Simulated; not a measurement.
Problem. The mean radii <r> (bohr) of the occupied orbitals of an atom or ion are listed with their occupations. Method: Dirac Kohn-Sham, PW91, spin-unpolarised, spherical densities, point nucleus; computed with a radial shooting solver on a logarithmic mesh with Libxc functionals.

orbital  occ.      <r>
1s1/2       2  0.01479
2s1/2       2  0.06144
2p1/2       2  0.05010
2p3/2       4  0.05966
3s1/2       2   0.1598
3p1/2       2   0.1506
3p3/2       4   0.1679
3d3/2       4   0.1453
3d5/2       6   0.1505
4s1/2       2   0.3499
4p1/2       2   0.3495
4p3/2       4   0.3849
4d3/2       4   0.3850
4d5/2       6   0.3959
4f5/2       6   0.3943
4f7/2       8   0.4000
5s1/2       2   0.7499
5p1/2       2   0.7884
5p3/2       4   0.8704
5d3/2       4    1.009
5d5/2       6    1.040
6s1/2       2    1.681
6p1/2       1    1.875
6p3/2       2    2.064

Name the element and its charge. Open shells, if any, are shared by 2j + 1.

Solution. Z = 87, francium, charge +4: Fr4+ in [Hg] 6p3. The 1s radius gives Z: for a bare nucleus <r> = (2 gamma + 1)/(2Z) with gamma = sqrt(1 - (Z/c)^2), 0.01463 bohr for Z = 87, and screening makes it slightly larger (0.01479 here). The occupations add up to 83, and the charge is Z minus that.

The run behind this took 0.2 s of wall time on one thread of Intel Xeon Platinum 8375C. The host was shared with other jobs.
